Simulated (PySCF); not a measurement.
C₆ coefficients of unlike pairs at UHF

Calculated with PySCF 2.14 from the dipole response of each species, C₆(A,B) = (3/π) ∫ α_A(iu) α_B(iu) du, in atomic units, from isotropic polarisabilities. For ions this is the dispersion term alone; charge-induced terms of lower order in 1/R come first.

```csv
species,configuration,basis,relativity,α (bohr³),C₆ (like pair)
Sc⁺,[Ar] 3d1 4s1 (3D),aug-cc-pVQZ-DK (9s8p6d4f3g2h),spin-free X2C,76.35,564.2
F,[He] 2s2 2p5 (2P),def2-TZVPPD (6s4p3d1f),none,3.269,8.413
Be,[He] 2s2 (1S),dyall-av2z (11s7p2d),none,45.70,283.7
Rn³⁺,[Xe] 4f14 5d10 6s2 6p3 (4S),aug-cc-pVQZ-DK3 (10s9p7d4f2g),spin-free X2C,11.13,79.09
```

Problem. Estimate C₆ for Rn³⁺ with F.

Solution. The integral gives 25.67. The combination rule 2 C_A C_B / (C_A α_B/α_A + C_B α_A/α_B) gives 25.65 and the geometric mean 25.79.

No spin-orbit coupling is included, so Rn³⁺, close to jj coupling, stand for model states.

The other pairs:

```tsv
pair	C₆
Be, Sc⁺	395.2
Rn³⁺, Be	114.4
F, Sc⁺	47.58
Rn³⁺, Sc⁺	155.5
Be, F	34.80
```
